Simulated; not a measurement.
C9H21O3STa⁺, that is TaS(OiPr)3 with one electron fewer: single points at one geometry.

```yaml
crystal:
  periodic: [false, false, false]
  atoms:
    - {symbol: Ta, position_ang: [-0.168345, -0.274456, 0.703982]}
    - {symbol: S, position_ang: [-0.932593, -1.854999, 2.246162]}
    - {symbol: O, position_ang: [1.680414, -0.267456, 0.676756]}
    - {symbol: C, position_ang: [3.102963, -0.550346, 0.761615]}
    - {symbol: C, position_ang: [3.439226, -1.649243, -0.234900]}
    - {symbol: C, position_ang: [3.444185, -0.886552, 2.205964]}
    - {symbol: H, position_ang: [3.598310, 0.399296, 0.463683]}
    - {symbol: H, position_ang: [2.931949, -2.597534, 0.038043]}
    - {symbol: H, position_ang: [4.531264, -1.834810, -0.234562]}
    - {symbol: H, position_ang: [3.144539, -1.363762, -1.263772]}
    - {symbol: H, position_ang: [3.158001, -0.062677, 2.888572]}
    - {symbol: H, position_ang: [2.931768, -1.815378, 2.529272]}
    - {symbol: H, position_ang: [4.536213, -1.044494, 2.303265]}
    - {symbol: O, position_ang: [-0.849120, 1.329893, 1.350078]}
    - {symbol: C, position_ang: [-1.415345, 2.650973, 1.515831]}
    - {symbol: C, position_ang: [-2.789644, 2.691213, 0.866955]}
    - {symbol: C, position_ang: [-0.426369, 3.680579, 0.980845]}
    - {symbol: H, position_ang: [-1.509208, 2.766981, 2.619176]}
    - {symbol: H, position_ang: [-2.713008, 2.564760, -0.233035]}
    - {symbol: H, position_ang: [-3.270184, 3.670000, 1.063527]}
    - {symbol: H, position_ang: [-3.449110, 1.900687, 1.276500]}
    - {symbol: H, position_ang: [0.559397, 3.587118, 1.476543]}
    - {symbol: H, position_ang: [-0.296181, 3.567655, -0.115274]}
    - {symbol: H, position_ang: [-0.811969, 4.700666, 1.176343]}
    - {symbol: O, position_ang: [-0.841556, -0.860785, -0.917924]}
    - {symbol: C, position_ang: [-1.343462, -1.294215, -2.204729]}
    - {symbol: C, position_ang: [-2.862962, -1.220479, -2.183202]}
    - {symbol: C, position_ang: [-0.775621, -2.675284, -2.502069]}
    - {symbol: H, position_ang: [-0.937290, -0.557003, -2.933307]}
    - {symbol: H, position_ang: [-3.280607, -1.927252, -1.438529]}
    - {symbol: H, position_ang: [-3.263301, -1.491063, -3.179641]}
    - {symbol: H, position_ang: [-3.212005, -0.197261, -1.942260]}
    - {symbol: H, position_ang: [0.331706, -2.667314, -2.482030]}
    - {symbol: H, position_ang: [-1.145665, -3.417856, -1.766742]}
    - {symbol: H, position_ang: [-1.096411, -2.999587, -3.511144]}
basis:
  gaussian: {orbitals: def2-TZVP, fitting: {mean_field: def2-universal-jkfit}, initial_orbitals: start.molden}
total_charge: 1
magnetization: {spin_polarized: true, initial_magnetization: 1}
hamiltonian: {xc: pbe0, dispersion: d4}
scf: {omitted_lower_state_checks: [starts]}
output: {orbitals: {seedname: orbitals}}
```

The file start.molden holds the orbitals of an earlier run on this structure, at another level or in another basis.

```sh
$ dft run in.yaml --threads 2 --pin off --events-out ev --progress --plain --max-ram 22528MiB --backend cuda --devices 0, --max-vram 18GiB
```

Output, abridged:

```
Functional definition: PBE0
1639 factors; integrals over basis functions are off by at most 8.7e-1 eV
mean field evaluation 1: about -28178.5270 eV, gradient 1.6e2 eV
mean field evaluation 2: about -28186.8156 eV, gradient 7.5e0 eV
mean field evaluation 4: about -28187.1232 eV, gradient 3.8e-1 eV
mean field evaluation 8: about -28187.1279 eV, gradient 1.7e-5 eV
mean field -28187.12787169 eV, -1035.8578433633 hartree, gradient 7.9e-6 eV, S^2 0.756757; 0 other end points of the search recorded, 0 dependent functions left out
reference -28187.12792803 eV, -1035.8578454334 hartree; 64, 63 occupied and 511, 512 virtual orbitals, 1639 factors
Total energy: -28187.90079800 eV, -1035.8862478811 hartree
Checks for a lower state left out: starts
```

It took 5.5 s on 2 threads of AMD EPYC 7R13 on a shared host and a share (18 GiB) of an NVIDIA H100 80GB HBM3, peak host memory 1.2 GiB.

As the first input, with `hamiltonian: {xc: pbe, dispersion: d4}` (abridged; 5.5 s):

```
Functional definition: PBE
mean field -28186.19454327 eV, -1035.8235441764 hartree, gradient 6.2e-6 eV, S^2 0.754804
Total energy: -28187.07943362 eV, -1035.8560632970 hartree
Checks for a lower state left out: starts
```

Geometry: PBE-D4/def2-SVP.

In the def2 sets Ta takes a core potential; there is no spin–orbit coupling. Single mean-field runs in def2-TZVP are fitted with def2-universal-jkfit.
